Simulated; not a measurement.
Q: Th-, 91 electrons, occupied as [Rn] 6d3 7s2. Method: scalar-relativistic Kohn-Sham, LDA (Slater exchange, Perdew-Wang correlation), spin-polarised, spherical densities, point nucleus; open shells are filled with parallel spins first (spin-orbit coupling, left out, can overturn this in heavy ions); hard spherical wall at 4 bohr; computed with a radial shooting solver on a logarithmic mesh with Libxc functionals. Some entries of the table are withheld. Estimate them.

| orbital | occ. | eigenvalue (hartree) | <1/r> (bohr^-1) |
|---|---|---|---|
| 1s down | 1 | -4040.815 | 118.2 |
| 1s up | 1 | -4040.815 | 118.2 |
| 2s up | 1 | -748.5959 | 27.83 |
| 2s down | 1 | -748.5934 | 27.83 |
| 2p up | 3 | -626.2437 | 23.48 |
| 2p down | 3 | -626.2416 | 23.48 |
| 3s up | 1 | -186.9233 | 10.27 |
| 3s down | 1 | -186.9219 | 10.27 |
| 3p up | 3 | -152.7845 | 9.040 |
| 3p down | 3 | -152.7831 | 9.040 |
| 3d up | 5 | -122.2001 | 8.411 |
| 3d down | 5 | -122.1982 | 8.411 |
| 4s up | 1 | -46.28632 | 4.473 |
| 4s down | 1 | -46.28397 | 4.473 |
| 4p up | 3 | -35.12907 | 3.951 |
| 4p down | 3 | -35.12671 | 3.951 |
| 4d up | 5 | -23.58167 | 3.568 |
| 4d down | 5 | -23.57895 | 3.569 |
| 4f up | 7 | -11.20915 | 3.220 |
| 4f down | 7 | -11.20626 | 3.220 |
| 5s up | 1 | -9.52608 | 1.998 |
| 5s down | 1 | -9.51874 | 1.998 |
| 5p up | 3 | -6.12182 | 1.724 |
| 5p down | 3 | -6.11458 | 1.724 |
| 5d up | 5 | -2.47535 | 1.414 |
| 5d down | 5 | -2.46731 | 1.415 |
| 6s up | 1 | -0.91039 | 0.8363 |
| 6s down | 1 | -0.88033 | 0.8436 |
| 6p up | 3 | -0.12453 | 0.6702 |
| 6p down | 3 | -0.07987 | 0.6767 |
| 6d up | 3 | (1) | 0.5270 |
| 6d down | 0 | (2) | 0.5281 |
| 7s up | 1 | 0.83972 | 0.5265 |
| 7s down | 1 | 0.88587 | 0.5224 |
| 7p up | 0 | 1.33007 | 0.5591 |
| 7p down | 0 | 1.36928 | 0.5560 |
| 7d up | 0 | 2.16272 | 0.6053 |
| 7d down | 0 | 2.19989 | 0.6062 |

A: 
(1) 6d up eigenvalue (hartree): 0.66761
(2) 6d down eigenvalue (hartree): 0.72222

Cost: the calculation behind this needed 0.31 s on one thread (processor not recorded).
